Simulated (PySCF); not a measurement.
These are PySCF 2.14.0 with PBE-D3(BJ)/def2-TZVP // TPSS-D3(BJ)/def2-SVP values and carry that method's errors. All species are isolated molecules in the gas phase. One relaxed conformer stands for a flexible species; it need not be the lowest. 

Reference species: [W(=O)2(CH3)2] (neutral, multiplicity 1).

- coordination number: 4
- mean distance from the central atom to its bonded neighbours: 1.925 Å
- LUMO: -3.30 eV

Changed species: [Mo(=O)2(CH3)2] (M = Mo, dioxo; the reference has M = W, dioxo).

Q: What does the change do to the coordination number, mean distance from the central atom to its bonded neighbours and LUMO?

A: the coordination number stays essentially unchanged; the mean distance from the central atom to its bonded neighbours falls by 0.018 Å, to 1.907 Å; the LUMO falls by 0.36 eV, to -3.66 eV.
